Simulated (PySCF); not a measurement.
# Where the electron goes

3-bromothiophene, C₄H₃BrS.
Cartesian coordinates in Å at the PBE0-D3(BJ)/def2-SVP level; atoms count from 1:
```
atom  x, y, z in Å
Br1    1.608   -0.317    2.221
C2     0.610   -0.009    0.664
C3    -0.624   -0.667    0.392
C4    -1.151   -0.267   -0.806
S5    -0.157    0.893   -1.591
C6     0.992    0.869   -0.317
H7    -1.085   -1.396    1.058
H8    -2.078   -0.597   -1.272
H9     1.884    1.491   -0.349
```

Computed with TDDFT CAM-B3LYP/def2-SVPD, vertical, gas phase, core orbitals frozen in the response in PySCF. The CAM-B3LYP/def2-SVPD calculation is non-relativistic and has no spin–orbit coupling, an omission that weighs most on bromine.

Kohn–Sham orbitals with the atoms that hold most of them (Löwdin shares over 4%, at most four atoms; ? is withheld):

```tsv
orbital	ε (eV)	atoms
HOMO-3	-10.59	Br1 53%, S5 16%, C2 15%, C4 7%
HOMO-2	-9.75	Br1 82%, C2 9%
HOMO-1	-8.74	?
HOMO	?	?
LUMO	0.23	S5 22%, C4 21%, C6 21%, C2 13%
LUMO+1	0.68	Br1 49%, S5 24%, C2 13%
LUMO+2	1.17	S5 62%, Br1 12%, H9 9%, C6 6%
```

(1) Which atoms hold the HOMO, and with what shares?

(2) Give the leading atoms of the HOMO-1.

(3) What is the HOMO energy, and the HOMO–LUMO gap?

Results:

(1) Br1 (bonded to C) 28%; C2 (bonded to Br and 2 C) 20%; C6 (bonded to C, S and H) 19%; S5 (bonded to 2 C) 15%. By element: carbon 39% or more, bromine 28%, sulfur 15%.

(2) C3 (bonded to 2 C and H) 28%; S5 (bonded to 2 C) 24%; C4 (bonded to C, S and H) 20%; C6 (bonded to C, S and H) 14%. By element: carbon 62% or more, sulfur 24%.

(3) ε(HOMO) = -8.18 eV; the gap is 8.41 eV (0.3091 hartree).

Task: The HOMO–LUMO gap is 8.41 eV. Where does the response calculation put the lowest singlet, and from which orbitals?

Result: S1 is at 5.50 eV (f = 0.0001), 2.91 eV below the gap, made of HOMO→LUMO+1 (84%). Its leading pair isn't HOMO and LUMO; the energies of that pair differ by 8.86 eV. 

Task: One configuration dominates each of S1, S2, S3 and S6. Which, and how do the shares of the two leading atoms of either orbital change from the occupied to the empty one?

Result: 
- S1 (5.50 eV, f 0.0001), HOMO→LUMO+1 (84%): Br1 28% → 49%, C2 20% → 13%, S5 15% → 24%
- S2 (5.53 eV, f 0.090), HOMO→LUMO (91%): Br1 28% → at most 14%, C2 20% → 13%, S5 15% → 22%, C4 at most 16% → 21%
- S3 (5.90 eV, f 0.074), HOMO-1→LUMO (86%): C3 28% → at most 14%, S5 24% → 22%, C4 20% → 21%
- S6 (6.72 eV, f 0.0011), HOMO-2→LUMO+1 (77%): Br1 82% → 49%, C2 9% → 13%, S5 at most 4% → 24%

The TDDFT CAM-B3LYP/def2-SVPD run behind this (9 atoms in its input) took 96 s on one thread (processor not recorded).
